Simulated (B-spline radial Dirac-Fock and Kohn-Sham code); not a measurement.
**Auger decay of the N1 hole in Rn**

System: neutral radon in the configuration [Xe] 4f14 5d10 6s2 6p6.

These are calculated numbers from a radial B-spline solver; the model is one-electron (LDA, Dirac) transition rates at Dirac-Fock energies. Kinetic energies are configuration averages from the vacuum level; the two-hole energies are estimated from single-hole states.

```
transition  kinetic energy (eV)  width (meV)  share (%)
   N1-N3N6                32.01          164        1.2
   N1-N3N7                39.77          456        3.3
   N1-N3O1                57.06          852        6.2
   N1-N2O4                71.12         1140        8.4
   N1-N2O5                75.74         1800       13.2
   N1-N2P1                103.9          140        1.0
   N1-N3O2                111.7          997        7.3
   N1-N2P3                124.3          148        1.1
   N1-N3O3                146.1          998        7.3
   N1-N3O4                228.3          850        6.2
   N1-N3O5                233.2         1060        7.8
   N1-N3P1                261.2          132        1.0
   N1-N4O1                289.4          309        2.3
   N1-N5N7                303.1          128        0.9
   N1-N5O1                318.8          434        3.2
   N1-N5O2                373.5          171        1.3
   N1-N5O3                407.7          141        1.0
   N1-N6N6                600.2          160        1.2
   N1-N6N7                606.1          311        2.3
   N1-N7N7                613.8          265        1.9
   N1-N6O1                624.6          358        2.6
   N1-N7O1                631.4          465        3.4
   N1-N6O3                713.4          199        1.5
   N1-N7O3                720.3          213        1.6
```

Coster-Kronig rates are the weakest part of this model and often come out 1.5 to 2.5 times too large. The listed channels hold 87 % of the non-radiative rate. Summed by principal shells, of 13.6 eV in all: NNO 77.2 %, NNN 12.9 %, NNP 7.6 %, NOO 2.0 %, NOP 0.3 %.
